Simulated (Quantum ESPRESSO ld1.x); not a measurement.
Species: Po+. Configuration: [Hg] 6p2 6d1 (not the ground configuration). All-electron calculation, Dirac Kohn-Sham, revPBE, spin-unpolarised, spherical densities, point nucleus; open shells fill j = l - 1/2 first. Program: ld1.x of Quantum ESPRESSO 7.5.

Normalised radial functions P(r) = r R(r) (large component), r in bohr:

```
   r/bohr * 6d3/2 (the largest magnitude, 0.494, reaches the edge; | marks zero)
0.0008244                             *
 0.001147                             *
 0.001579                             *
 0.002197                             *
 0.003025                             *
 0.004166                             *
 0.005795                             *
  0.00798                             *
   0.0111                             *
  0.01529                             *
  0.02126                             *
  0.02928                             |*
  0.04032                             | *
  0.05609                             |  *
  0.07724                             |   *
   0.1074                             |   *
    0.148                             | *
   0.2038                           * |
   0.2834                       *     |
   0.3903                         *   |
   0.5429                             |  *
   0.7477                             |        *
     1.03                             |        *
    1.432                             *
    1.972                 *           |
    2.743      *                      |
    3.778  *                          |
    5.255      *                      |
    7.237               *             |
    9.966                        *    |
    13.86                            *|
```

6d3/2: eigenvalue -4.564 eV, 3 radial nodes at r = 0.173, 0.484, 1.44 bohr, <r> = 4.68 bohr, 90 % of the charge inside 7.15 bohr.

The run behind this took 0.88 s on one thread (processor not recorded).
